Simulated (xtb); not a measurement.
Species: C14H14 with the pieces (SMILES) C=C1C(=C)C(=C)C(=C)C(=C)C(=C)C1=C (charge 0, multiplicity 1).

These are GFN2-xTB run with xtb 6.7.1 values and carry that method's errors.

```
xtb start.xyz --ohess tight --gfn 2 --chrg 0 --uhf 0 --iterations 400

# start.xyz
28

C     -2.896300     0.306400    -0.527700
C     -1.626000     0.108500    -0.181100
C     -0.934900    -1.177900    -0.339400
C     -1.236300    -2.087900    -1.260000
C      0.171400    -1.392500     0.631700
C     -0.009200    -2.100700     1.741600
C      1.435100    -0.747900     0.251700
C      2.629600    -1.201000     0.627500
C      1.314700     0.425000    -0.643600
C      1.970300     0.480100    -1.799900
C      0.450800     1.526100    -0.177500
C      0.824200     2.796900    -0.324500
C     -0.836200     1.184800     0.458000
C     -1.281200     1.816400     1.540700
H     -3.498700    -0.474600    -0.958700
H     -3.367500     1.264500    -0.393300
H     -2.010700    -1.928200    -1.989400
H     -0.704100    -3.022400    -1.315800
H     -0.957300    -2.562000     1.960100
H      0.771900    -2.231900     2.470600
H      3.535800    -0.705000     0.323000
H      2.740200    -2.077400     1.241800
H      2.601500    -0.329500    -2.124900
H      1.870800     1.318300    -2.468300
H      1.772700     3.059600    -0.759300
H      0.195900     3.610600    -0.002700
H     -2.225300     1.560300     1.990500
H     -0.701300     2.581400     2.028900
```

Output:

```
[...]
    24   1 H        0.926     0.038     2.472     2.459
    25   1 H        0.926     0.039     2.461     2.453
    26   1 H        0.926     0.039     2.461     2.453
    27   1 H        0.926     0.037     2.483     2.464
    28   1 H        0.926     0.038     2.473     2.459

 Mol. C6AA /au·bohr⁶  :       9474.140784
 Mol. C8AA /au·bohr⁸  :     232010.958779
 Mol. α(0) /au        :        157.957209

Wiberg/Mayer (AO) data.
largest (>0.10) Wiberg bond orders for each atom

 ---------------------------------------------------------------------------
     #   Z sym  total        # sym  WBO       # sym  WBO       # sym  WBO
 ---------------------------------------------------------------------------
     1   6 C    3.989 --     2 C    1.843    16 H    0.976    15 H    0.974
                             4 C    0.100
     2   6 C    3.988 --     1 C    1.843     3 C    1.041    13 C    1.015
     3   6 C    3.989 --     4 C    1.869     2 C    1.041     5 C    0.992
     4   6 C    3.990 --     3 C    1.869    18 H    0.977    17 H    0.973
                             1 C    0.100
     5   6 C    3.988 --     6 C    1.869     7 C    1.040     3 C    0.992
     6   6 C    3.990 --     5 C    1.869    19 H    0.977    20 H    0.973
     7   6 C    3.988 --     8 C    1.842     5 C    1.040     9 C    1.015
     8   6 C    3.989 --     7 C    1.842    21 H    0.976    22 H    0.974
     9   6 C    3.988 --    10 C    1.861    11 C    1.029     7 C    1.015
    10   6 C    3.989 --     9 C    1.861    23 H    0.976    24 H    0.975
    11   6 C    3.988 --    12 C    1.842     9 C    1.029    13 C    1.029
    12   6 C    3.988 --    11 C    1.842    26 H    0.975    25 H    0.975
    13   6 C    3.988 --    14 C    1.862    11 C    1.029     2 C    1.015
    14   6 C    3.989 --    13 C    1.862    27 H    0.976    28 H    0.975
    15   1 H    0.997 --     1 C    0.974
    16   1 H    0.998 --     1 C    0.976
    17   1 H    0.998 --     4 C    0.973
    18   1 H    0.998 --     4 C    0.977
    19   1 H    0.998 --     6 C    0.977
    20   1 H    0.998 --     6 C    0.973
    21   1 H    0.998 --     8 C    0.976
    22   1 H    0.997 --     8 C    0.974
    23   1 H    0.998 --    10 C    0.976
    24   1 H    0.998 --    10 C    0.975
    25   1 H    0.997 --    12 C    0.975
    26   1 H    0.997 --    12 C    0.975
    27   1 H    0.998 --    14 C    0.976
    28   1 H    0.998 --    14 C    0.975
 ---------------------------------------------------------------------------

Topologies differ in total number of bonds
Writing topology from bond orders to xtbtopo.mol

molecular dipole:
                 x           y           z       tot (Debye)
 q only:        0.003       0.008      -0.002
   full:        0.002       0.005      -0.001       0.015
molecular quadrupole (traceless):
                xx          xy          yy          xz          yz          zz
 q only:        0.557      -0.149       0.081      -0.019      -0.074      -0.638
  q+dip:        1.744      -0.402       0.636      -0.479      -0.199      -2.380
   full:        0.973      -0.230       0.314      -0.222      -0.114      -1.287

           -------------------------------------------------
          |                Geometry Summary                 |
           -------------------------------------------------

      molecular mass/u    :      182.2614731
   center of mass at/Å    :       -0.0013306      -0.0042431       0.0002176
  moments of inertia/u·Å² :        0.6006168E+03   0.6302336E+03   0.8671265E+03
rotational constants/cm⁻¹ :        0.2806720E-01   0.2674823E-01   0.1944080E-01

 * 21 selected distances

     #   Z          #   Z                                           value/Å
     1   6 C        2   6 C                                       1.3315634
     3   6 C        4   6 C                                       1.3284835
     5   6 C        6   6 C                                       1.3284802
     7   6 C        8   6 C                                       1.3316139
     9   6 C       10   6 C                                       1.3302022
    11   6 C       12   6 C                                       1.3326472 (max)
    13   6 C       14   6 C                                       1.3300764
     1   6 C       15   1 H                                       1.0760355 (min)
     1   6 C       16   1 H                                       1.0765590
     4   6 C       17   1 H                                       1.0763295
     4   6 C       18   1 H                                       1.0768224
     6   6 C       19   1 H                                       1.0768400
     6   6 C       20   1 H                                       1.0762967
     8   6 C       21   1 H                                       1.0765254
     8   6 C       22   1 H                                       1.0760639
    10   6 C       23   1 H                                       1.0767652
    10   6 C       24   1 H                                       1.0766166
    12   6 C       25   1 H                                       1.0763482
    12   6 C       26   1 H                                       1.0763112
    14   6 C       27   1 H                                       1.0767833
    14   6 C       28   1 H                                       1.0766272

 * 2 distinct bonds (by element types)

   Z      Z             #   av. dist./Å        max./Å        min./Å
   1 H    6 C          14     1.0764946     1.0768400     1.0760355
   6 C    6 C           7     1.3304381     1.3326472     1.3284802

           -------------------------------------------------
          |               Frequency Printout                |
           -------------------------------------------------
 projected vibrational frequencies (cm⁻¹)
eigval :       -0.00    -0.00    -0.00    -0.00     0.00     0.00
eigval :       28.90    64.57    71.90    84.33   127.41   210.72
eigval :      213.09   262.75   276.83   295.40   298.50   308.02
eigval :      355.01   357.75   400.75   445.19   454.58   583.79
eigval :      607.37   612.28   620.82   645.34   659.39   716.96
eigval :      737.52   742.64   743.29   744.49   746.73   760.06
eigval :      808.07   808.86   883.94   884.00   885.63   886.95
eigval :      893.11   896.45   899.96   909.95   915.92   945.82
eigval :      950.17  1073.74  1117.34  1121.00  1222.30  1225.34
eigval :     1303.02  1309.52  1384.60  1385.50  1395.80  1405.54
eigval :     1412.52  1415.16  1418.23  1647.93  1650.91  1659.62
eigval :     1662.87  1675.31  1679.11  1692.69  3104.79  3105.00
eigval :     3106.28  3106.64  3108.63  3108.92  3109.40  3128.19
eigval :     3130.96  3131.10  3131.26  3135.10  3135.35  3135.77
 reduced masses (amu)
   1: 10.70   2: 10.42   3: 10.63   4: 11.09   5: 10.80   6: 10.41   7:  9.68   8:  9.64
   9:  9.64  10:  9.76  11:  9.78  12:  9.85  13:  9.67  14:  9.81  15:  9.32  16:  8.46
  17:  8.75  18:  8.52  19:  8.61  20:  9.00  21:  8.56  22:  9.32  23: 10.60  24:  7.92
Molecule has the following symmetry elements: (C2)
It seems to be the C2 point group
  25:  9.08  26:  4.92  27:  5.18  28:  8.72  29:  9.19  30:  5.01  31:  7.73  32:  3.93
  33:  3.51  34:  4.54  35:  4.60  36:  4.91  37:  7.57  38:  7.48  39:  3.71  40:  3.60
  41:  3.70  42:  3.71  43:  3.50  44:  3.50  45:  3.45  46:  5.23  47:  5.11  48:  4.43
  49:  4.39  50:  6.23  51:  7.52  52:  7.62  53:  9.61  54:  9.56  55: 10.67  56: 10.64
  57:  2.74  58:  2.81  59:  2.85  60:  2.76  61:  2.35  62:  2.45  63:  2.19  64: 11.38
  65: 11.36  66: 11.44  67: 11.48  68: 11.43  69: 11.34  70: 11.51  71:  1.50  72:  1.50
  73:  1.50  74:  1.51  75:  1.51  76:  1.51  77:  1.50  78:  2.11  79:  2.10  80:  2.10
  81:  2.09  82:  2.10  83:  2.09  84:  2.09
 IR intensities (km·mol⁻¹)
   1:  0.00   2:  0.00   3:  0.00   4:  0.00   5:  0.00   6:  0.00   7:  0.03   8:  0.08
   9:  0.18  10:  0.02  11:  0.51  12:  0.59  13:  0.11  14:  0.12  15:  0.19  16:  0.02
  17:  0.05  18:  0.07  19:  1.24  20:  0.97  21:  0.21  22:  0.26  23:  0.95  24:  0.02
  25:  0.02  26:  0.02  27:  0.06  28:  0.00  29:  0.02  30:  0.01  31:  0.45  32:  0.06
  33:  0.06  34:  0.09  35:  0.23  36:  0.08  37:  2.14  38:  2.79  39: 13.23  40: 25.18
  41: 30.71  42: 58.89  43:  7.80  44:  8.31  45: 10.75  46:  0.04  47:  0.53  48:  0.05
  49:  0.05  50:  0.14  51: 12.41  52: 12.80  53:  0.16  54:  0.10  55:  0.40  56:  0.12
  57:  0.09  58:  0.05  59:  0.05  60:  0.18  61:  0.05  62:  0.22  63:  0.03  64:  5.15
  65:  9.16  66:  0.05  67:  7.01  68:  0.40  69:  0.33  70:  1.40  71: 23.30  72: 11.58
  73:  5.67  74: 20.24  75: 13.20  76: 28.63  77:  0.50  78:  0.71  79: 27.66  80: 84.17
  81: 64.92  82:  8.03  83: 22.57  84: 17.95
 Raman intensities (Ä⁴*amu⁻¹)
   1:  0.00   2:  0.00   3:  0.00   4:  0.00   5:  0.00   6:  0.00   7:  0.00   8:  0.00
   9:  0.00  10:  0.00  11:  0.00  12:  0.00  13:  0.00  14:  0.00  15:  0.00  16:  0.00
  17:  0.00  18:  0.00  19:  0.00  20:  0.00  21:  0.00  22:  0.00  23:  0.00  24:  0.00
  25:  0.00  26:  0.00  27:  0.00  28:  0.00  29:  0.00  30:  0.00  31:  0.00  32:  0.00
  33:  0.00  34:  0.00  35:  0.00  36:  0.00  37:  0.00  38:  0.00  39:  0.00  40:  0.00
  41:  0.00  42:  0.00  43:  0.00  44:  0.00  45:  0.00  46:  0.00  47:  0.00  48:  0.00
  49:  0.00  50:  0.00  51:  0.00  52:  0.00  53:  0.00  54:  0.00  55:  0.00  56:  0.00
  57:  0.00  58:  0.00  59:  0.00  60:  0.00  61:  0.00  62:  0.00  63:  0.00  64:  0.00
  65:  0.00  66:  0.00  67:  0.00  68:  0.00  69:  0.00  70:  0.00  71:  0.00  72:  0.00
  73:  0.00  74:  0.00  75:  0.00  76:  0.00  77:  0.00  78:  0.00  79:  0.00  80:  0.00
  81:  0.00  82:  0.00  83:  0.00  84:  0.00
 output can be read by thermo (or use thermo option).
 writing <g98.out> molden fake output.
 recommended (thermochemical) frequency scaling factor: 1.0
           -------------------------------------------------
          |             Thermodynamic Functions             |
           -------------------------------------------------

c2  symmetry found (for desy threshold:  0.10E+00) used in thermo

          ...................................................
          :                      SETUP                      :
          :.................................................:
          :  # frequencies                          78      :
          :  # imaginary freq.                       0      :
          :  linear?                             false      :
          :  only rotor calc.                    false      :
          :  symmetry                               c2      :
          :  rotational number                       2      :
          :  scaling factor                  1.0000000      :
          :  rotor cutoff                   50.0000000 cm⁻¹ :
          :  imag. cutoff                  -20.0000000 cm⁻¹ :
          :.................................................:

    mode    ω/cm⁻¹     T·S(HO)/kcal·mol⁻¹    T·S(FR)/kcal·mol⁻¹   T·S(vib)
   ------------------------------------------------------------------------
       1     28.90    -1.76023 ( 10.04%)    -1.21874 ( 89.96%)    -1.27308
       2     64.57    -1.28573 ( 73.56%)    -0.98068 ( 26.44%)    -1.20506
       3     71.90    -1.22258 ( 81.05%)    -0.94883 ( 18.95%)    -1.17070
       4     84.33    -1.12922 ( 89.00%)    -0.90161 ( 11.00%)    -1.10419
       5    127.41    -0.88990 ( 97.68%)    -0.77939 (  2.32%)    -0.88734
       6    210.72    -0.60747 ( 99.68%)    -0.63038 (  0.32%)    -0.60754
       7    213.09    -0.60137 ( 99.70%)    -0.62705 (  0.30%)    -0.60145
       8    262.75    -0.49000 ( 99.87%)    -0.56501 (  0.13%)    -0.49009
       9    276.83    -0.46307 ( 99.89%)    -0.54954 (  0.11%)    -0.46317
      10    295.40    -0.43019 ( 99.92%)    -0.53031 (  0.08%)    -0.43027
      11    298.50    -0.42494 ( 99.92%)    -0.52721 (  0.08%)    -0.42503
   ------------------------------------------------------------------------

   temp. (K)  partition function   enthalpy   heat capacity  entropy
                                   cal/mol     cal/K/mol   cal/K/mol   J/K/mol
 298.15  VIB  0.298E+05             7050.534     48.198     41.955
         ROT  0.692E+06              888.752      2.981     29.704
         INT  0.206E+11             7939.286     51.179     71.659
         TR   0.238E+28             1481.254      4.968     41.488
         TOT                        9420.5398    56.1474   113.1475   473.4093

       T/K    H(0)-H(T)+PV         H(T)/Eh          T*S/Eh         G(T)/Eh
   ------------------------------------------------------------------------
    298.15    0.150126E-01    0.238912E+00    0.537600E-01    0.185152E+00
   ------------------------------------------------------------------------

         :::::::::::::::::::::::::::::::::::::::::::::::::::::
         ::                  THERMODYNAMIC                  ::
         :::::::::::::::::::::::::::::::::::::::::::::::::::::
         :: total free energy         -36.753580470259 Eh   ::
         ::.................................................::
         :: total energy              -36.938732783920 Eh   ::
         :: zero point energy           0.223899770021 Eh   ::
         :: G(RRHO) w/o ZPVE           -0.038747456360 Eh   ::
         :: G(RRHO) contrib.            0.185152313661 Eh   ::
         :::::::::::::::::::::::::::::::::::::::::::::::::::::

optimized geometry written to: xtbopt.xyz

           -------------------------------------------------
          | TOTAL ENERGY              -36.938732783920 Eh   |
          | TOTAL ENTHALPY            -36.699820428101 Eh   |
          | TOTAL FREE ENERGY         -36.753580470259 Eh   |
          | GRADIENT NORM               0.000111194586 Eh/α |
          | HOMO-LUMO GAP               3.346000987956 eV   |
           -------------------------------------------------

------------------------------------------------------------------------
```

Cost: about 4 core-seconds (a rough figure).
